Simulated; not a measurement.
Program: an electronic-structure code. Geometries: PBE0-D4/def2-TZVP. ΔE: electronic, gas phase. CCSD(T)/CBS adds triple-zeta CCSD(T) − MP2 to the extrapolated MP2 energy (def2 sets, frozen cores). Functionals use def2-TZVPP. B3LYP here is the variant with VWN-RPA as its local correlation; programs differ in this. For Ti outer-core shells are correlated without core-valence functions, which leaves a few kJ/mol of doubt a bond. Scalar relativity is left out up to krypton. One conformer a species, not always the lowest.

Reaction (substitution at a C–O bond): `CC(C)OB(N)F` + `[OH][Ti]([OH])([OH])[OH]` → `CC(C)[O][Ti]([OH])([OH])[OH]` + `NB(O)F`

`CC(C)OB(N)F`:

```xyz
16

C     1.734    0.223    0.151
C     0.425   -0.485    0.434
C     0.185   -0.692    1.912
O    -0.660    0.291   -0.070
B    -1.067    0.199   -1.362
N    -2.112    1.001   -1.842
F    -0.477   -0.670   -2.206
H     1.739    1.209    0.622
H     2.575   -0.353    0.545
H     1.883    0.349   -0.923
H     0.429   -1.458   -0.072
H    -0.769   -1.194    2.081
H     0.980   -1.302    2.347
H     0.164    0.270    2.430
H    -2.589    1.663   -1.259
H    -2.440    0.947   -2.788
```

`[OH][Ti]([OH])([OH])[OH]`:

Cartesian coordinates in Å:
```
O 0.748 -0.599 1.525
Ti 0.000 0.000 0.000
O 0.665 1.635 -0.360
O -1.789 0.092 0.188
O 0.376 -1.128 -1.353
H 0.333 -0.997 2.292
H 1.012 1.983 -1.182
H -2.353 0.860 0.278
H 1.008 -1.847 -1.388
```

`CC(C)[O][Ti]([OH])([OH])[OH]`:

Cartesian coordinates in Å:
```
C 1.491 1.399 0.055
C 1.277 -0.035 0.501
C 0.790 -0.127 1.934
O 0.360 -0.676 -0.354
Ti -1.272 -0.621 -1.053
O -2.211 0.726 -0.293
O -1.188 -0.329 -2.833
O -2.094 -2.196 -0.710
H 0.556 1.960 0.131
H 1.833 1.432 -0.981
H 2.241 1.889 0.681
H 2.223 -0.585 0.410
H -0.148 0.423 2.046
H 1.525 0.302 2.619
H 0.620 -1.168 2.214
H -2.916 0.671 0.353
H -0.436 -0.355 -3.425
H -2.650 -2.710 -1.297
```

`NB(O)F`:

```xyz
7

N     0.612    0.083    0.702
B    -0.246   -0.429   -0.287
O    -1.003    0.312   -1.145
F    -0.343   -1.756   -0.416
H     1.140   -0.529    1.298
H     0.759    1.059    0.882
H    -0.918    1.260   -1.035
```

Task: Is it downhill or uphill in electronic energy at CCSD(T)/CBS, and by how much? (An estimate is asked.)

Result: Computed: Downhill: ΔE = -9.5 kJ/mol.

Task: What do these levels give: revPBE-D4, B97M-V, B3LYP-D4, r2SCANh-D4, r2SCAN0-D4, r2SCAN, r2SCAN0, MP2/def2-SVP, CCSD/def2-TZVPP, HF/def2-QZVPP, SCS-MP2/def2-QZVPP, HF/CBS(def2)? (An estimate is asked.)

Result: The calculation gave: revPBE-D4 -9.0, B97M-V -5.9, B3LYP-D4 -6.9, r2SCANh-D4 -5.3, r2SCAN0-D4 -4.6, r2SCAN -4.6, r2SCAN0 -3.1, MP2/def2-SVP -19.1, CCSD/def2-TZVPP -5.8, HF/def2-QZVPP 1.5, SCS-MP2/def2-QZVPP -8.0, HF/CBS(def2) 1.5 kJ/mol.

Largest T1 diagnostic among the species: 0.024, so the coupled-cluster value is less sure than usual.

At CCSD(T), def2-SVP lies −8.8 kJ/mol from the extrapolated value and def2-TZVPP +0.3 kJ/mol. The D4 term adds −5.1 kJ/mol with B3LYP and −3.2 kJ/mol with PBE0; it sums over pairs of atoms, weighted by their polarisabilities, and B3LYP, whose exchange is more repulsive, gets the larger term.

Wall-clock times of runs on species here (7 to 18 atoms): revPBE-D4/def2-TZVPP single point (4 runs), 1.1 to 7 s each on 2 to 4 threads, plus one NVIDIA H100 GPU for 2 of the runs; PBE-D4/def2-TZVPP single point (4 runs), 1.4 to 6 s each on 2 to 4 threads, plus one NVIDIA H100 GPU for 2 of the runs; B3LYP-D4/def2-TZVPP single point (4 runs), 1.8 to 6 s each on 2 to 4 threads, plus one NVIDIA H100 GPU for 2 of the runs; B97M-V/def2-TZVPP single point (4 runs), 3.1 to 9 s each on 2 to 4 threads, plus one NVIDIA H100 GPU for 2 of the runs; PBE0-D4/def2-TZVP relaxation (4 runs), 12 s to 2 min each on 2 to 4 threads, plus one NVIDIA H100 GPU for 2 of the runs; PBE0-D4/def2-TZVP vibrational analysis (3 runs), 46 s to 2.1 min each on 2 to 4 threads, plus one NVIDIA H100 GPU for one of the runs. They ran on AMD EPYC 7R13 or Arm Neoverse V2 (where recorded). Some hosts and some GPUs were shared with other jobs. The program was a development build.
